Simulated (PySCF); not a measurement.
The geometry has D6h symmetry (within 0.05 Å) and had no frequency check at the DFT level, so a distortion to lower symmetry isn't ruled out.

Excitations are Tamm–Dancoff values on a coarser integration grid. The basis has no diffuse functions, so Rydberg states are missing or too high.

**C12H12 with the pieces (SMILES) C12C3C4C1C1C4C4C5C3C2C5C14 (charge 0, multiplicity 1)**

Calculation: PBE-D3(BJ)/def2-SVP // PBE0-D3(BJ)/def2-SVP in PySCF.

```yaml
HOMO: -5.26 eV
dipole_moment: 0.00 D
LUMO: 0.33 eV
HOMO–LUMO gap: 5.59 eV
S1 excitation (TDA): 5.67 eV
S1 oscillator strength: 0.000
T1 excitation (TDA): 5.50 eV
S1–T1 gap (TDA): 0.17 eV
vertical ionisation energy (Delta-SCF): 7.77 eV
total_energy: -463.4131 Ha
cost: very roughly 14 core-minutes
```

```xyz
24

C      1.5494     0.0006     0.7753
C      0.7740     1.3408     0.7779
C     -0.7743     1.3393     0.7801
C     -1.5472    -0.0024     0.7797
C     -0.7717    -1.3425     0.7771
C      0.7766    -1.3411     0.7749
H      2.4874     0.0009     1.3477
H      1.2427     2.1523     1.3518
H     -1.2429     2.1498     1.3554
H     -2.4836    -0.0039     1.3548
H     -1.2387    -2.1553     1.3506
H      1.2468    -2.1529     1.3470
C      1.5472     0.0024    -0.7797
C      0.7717     1.3425    -0.7771
C     -0.7766     1.3410    -0.7749
C     -1.5494    -0.0007    -0.7753
C     -0.7739    -1.3408    -0.7779
C      0.7743    -1.3393    -0.7801
H      2.4836     0.0039    -1.3548
H      1.2387     2.1553    -1.3506
H     -1.2468     2.1528    -1.3470
H     -2.4874    -0.0009    -1.3477
H     -1.2426    -2.1523    -1.3519
H      1.2430    -2.1498    -1.3554
```
